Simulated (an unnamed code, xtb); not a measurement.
CHClFTe+: which of two isomers lies lower

We compare I, `F/C=[Te+]/Cl`, a singlet, with II, `F/C=[Te+]\Cl`, a singlet. Both are isolated ions in the gas phase, relaxed with r2SCAN-D4/def2-SVP.

Estimate E(II) − E(I) at the level CCSD(T)/def2-TZVP.

Too close to call at this level: CCSD(T)/def2-TZVP gives E(II) − E(I) = −0.63 kcal/mol.

How the difference moves with the method:

| level | geometry | E(II) − E(I) (kcal/mol) | departure from the last row (kcal/mol) | job, with rough time for the two |
| --- | --- | --- | --- | --- |
| GFN2-xTB | GFN2-xTB | −2.40 | −1.77 | optimisation |
| HF/STO-3G | GFN2-xTB | +0.79 | +1.42 | single point, 1.1 s |
| r2SCAN-D4/def2-SVP//GFN2-xTB | GFN2-xTB | −0.29 | +0.34 | single point, 4.8 s |
| r2SCAN-D4/def2-SVP | r2SCAN-D4/def2-SVP | −0.52 | +0.11 | optimisation, 46 s |
| HF/def2-TZVP | r2SCAN-D4/def2-SVP | −0.07 | +0.56 | part of the CCSD(T) run |
| MP2/def2-TZVP | r2SCAN-D4/def2-SVP | −0.83 | −0.19 | part of the CCSD(T) run |
| CCSD(T)/def2-TZVP | r2SCAN-D4/def2-SVP | −0.63 |  | single point, 3.9 min |

As drawn, both hold the same kinds of bond in the same numbers.

The largest departure from CCSD(T)/def2-TZVP is that of GFN2-xTB, 1.77 kcal/mol.

With harmonic frequencies from r2SCAN-D4/def2-SVP (ideal gas, rigid rotor, one conformer each, 298.15 K, 1 atm): on the last row, ΔE + ΔZPE = −0.54, ΔH = −0.58, ΔG = −0.49 kcal/mol.

The T1 diagnostic of structures I and II is large, so the coupled-cluster value is less sure. The correlated steps freeze 11 core orbitals; the filled d shell of Te is correlated, in a basis made for valence electrons. Atoms past krypton carry core potentials in the def2 sets, other sets are all-electron and non-relativistic, and no spin–orbit term is included. Codes used: unnamed code, xtb 6.7.1; the last row on 1 thread of Arm Neoverse V2 on a shared host.

Wall-clock times with 5 atoms in the input: unnamed code (10 runs), 0.54 s to 2 min each. They ran on one thread of Arm Neoverse V2. Each time covers all that its run computed. The machines were shared, and the unnamed code was a development build.
